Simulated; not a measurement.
Starting geometry of a relaxation: C4H11Ge (intended: SMILES [CH2]C(C)[CH2][GeH3]), reference geometry (rough xTB geometry).

```xyz
16

C     -1.8627    -0.8498    -0.6914
C     -0.6434    -0.0412    -0.5358
C     -0.9184     1.2872     0.1588
C      0.4005    -0.8609     0.2608
Ge     2.1671     0.0216     0.3941
H     -2.6810    -0.7410    -0.0058
H     -1.8525    -1.7118    -1.3309
H     -0.2039     0.1547    -1.5253
H     -1.6366     1.8730    -0.4115
H     -1.3213     1.1175     1.1557
H      0.0041     1.8625     0.2508
H      0.0125    -1.0628     1.2609
H      0.5352    -1.8301    -0.2264
H      2.2555     0.9969     1.5268
H      3.2604    -0.9819     0.5880
H      2.4844     0.7661    -0.8688
```
Charge 0, spin multiplicity 2.

Method: PBE0/def2-TZVP, unrestricted.

After 12 energy evaluations the energy has fallen by 1.82 kcal/mol and the intended bonds are there. The end point (C1): minimum.

Final geometry:
Bonds (Å): C1–C2 1.486, C1–H6 1.084, C1–H7 1.084, C2–C3 1.523, C2–C4 1.542, C2–H8 1.099, C3–H9 1.092, C3–H10 1.094, C3–H11 1.093, C4–Ge5 1.967, C4–H12 1.095, C4–H13 1.094, Ge5–H14 1.540, Ge5–H15 1.540, Ge5–H16 1.541; angles (°): C2–C1–H6 120.8, C2–C1–H7 120.6, H6–C1–H7 117.9, C1–C2–C3 111.3, C1–C2–C4 109.8, C1–C2–H8 108.2, C3–C2–C4 112.0, C3–C2–H8 108.3, C4–C2–H8 107.0, C2–C3–H9 110.8, C2–C3–H10 110.6, C2–C3–H11 111.9, H9–C3–H10 107.9, H9–C3–H11 107.8, H10–C3–H11 107.6, C2–C4–Ge5 115.3, C2–C4–H12 109.8, C2–C4–H13 109.8, Ge5–C4–H12 108.3, Ge5–C4–H13 106.7, H12–C4–H13 106.5, C4–Ge5–H14 112.2, C4–Ge5–H15 109.7, C4–Ge5–H16 109.7, H14–Ge5–H15 108.1, H14–Ge5–H16 108.3, H15–Ge5–H16 108.7.

At the end point <S²> = 0.75. Bonds are judged by distance (1.2 times the sum of covalent radii, 1.32 for bridging hydrogen, 1.5 where pieces are held stiffly; atoms across a flat four-ring of two O, N, S or halogen bridges, and doubly bridged s-block atoms, are not joined).
